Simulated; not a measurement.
Problem. The uranium ion U4+, configuration [Rn] 5f1.75 7s0.25 (fractional occupations, a model configuration). Calculated with a radial shooting solver on a logarithmic mesh with Libxc functionals: scalar-relativistic Kohn-Sham, SCAN, spin-unpolarised, spherical densities, finite nucleus; meta-GGA in the generalised Kohn-Sham scheme; Fermi nuclear charge, rms radius 5.8571 fm. Some entries of the table are withheld. Estimate them.

orbital,occ.,eigenvalue (eV),<r> (bohr),r(max) (bohr)
1s,2,-116086.2,0.01366,0.008129
2s,2,-21776.23,0.05730,(1)
2p,6,-18106.28,0.05339,0.04126
3s,2,-5545.321,(2),0.1366
3p,6,-4522.013,0.1520,0.1393
3d,10,-3628.970,0.1384,0.1141
4s,2,-1451.959,0.3201,(3)
4p,6,-1116.325,(4),0.3250
4d,10,-776.1268,0.3578,0.3283
4f,14,-416.8891,0.3546,0.2858
5s,2,-354.5971,0.6677,0.6336
5p,6,-250.9994,0.7499,0.7033
5d,10,-140.4241,0.8787,0.7927
6s,2,-86.3265,1.446,1.338
6p,6,(5),1.718,1.574
5f,1.75,-40.8308,1.311,1.037
7s,0.25,-29.9345,3.055,2.900

Solution. 
(1) 2s r(max) (bohr): 0.04828
(2) 3s <r> (bohr): 0.1478
(3) 4s r(max) (bohr): 0.3044
(4) 4p <r> (bohr): 0.3445
(5) 6p eigenvalue (eV): -59.8820

Run time: the run behind this took 0.23 s of wall time on one thread of Arm Neoverse N1. The host was shared with other jobs, which can slow a run.
